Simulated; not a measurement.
**Match the barriers**

Saddle point of CH2BrClF (charge -1), singlet ([CH₂ClF ([F][CH2][Cl]) + Br]⁻ → [CH₂BrF ([F][CH2][Br]) + Cl]⁻; bonds formed: C2–Br4; bonds broken: Cl1–C2), PBE0-D4/def2-TZVPD structure:

Cl1  (-1.039, -2.106, 0.414)
C2  (-0.010, 0.013, -0.067)
F3  (-0.299, 0.064, -1.341)
Br4  (1.197, 2.132, 0.161)
H5  (0.892, -0.494, 0.213)
H6  (-0.740, 0.391, 0.620)
(Å)

Basis: def2-TZVPPD, with def2-QZVPPD for the basis limit; cores frozen in the correlated methods. Filled d shells of the heavier atoms are correlated. The def2 sets are not built for correlating such inner shells, so the correlated values are less sure here. B3LYP uses VWN-RPA correlation. Extrapolation: Hartree–Fock as exp(−7.88 √X), correlation as X^−2.97. Four methods, as single points on the PBE0-D4 structures, gave these electronic barriers from the start structure: 0.471, 0.595, 0.880, 1.024 eV.

Q: The methods were, in alphabetical order, B3LYP-D4, HF, MP2, SPW92. Which gave which? (Judge from chemistry; the calculation decides.)

A: By the calculation: SPW92 0.471; B3LYP-D4 0.595; MP2 0.880; HF 1.024 eV. For comparison, CCSD(T) at an estimated basis limit (MP2 extrapolated from triple and quadruple zeta, plus CCSD(T) − MP2 in triple zeta) gives 0.834 eV.

The T1 diagnostic stays at or below 0.015. The start structure is not quite a true minimum (one mode of 49i cm⁻¹). The end structure is not quite a true minimum (one mode of 62i cm⁻¹).

Labels in which every atom is bracketed show which atoms are joined, not bond orders.

For scale, one of the runs: CCSD(T)/def2-TZVPPD, 219 basis functions, launched by `dft run in.yaml --threads 4 --pin off --events-out ev --progress --plain --max-ram 9574MiB`. Hardware: 4 CPU threads of a Oxide Virtual Turin-like, shared host. Wall time 94 s; peak host memory 3.5 GiB.
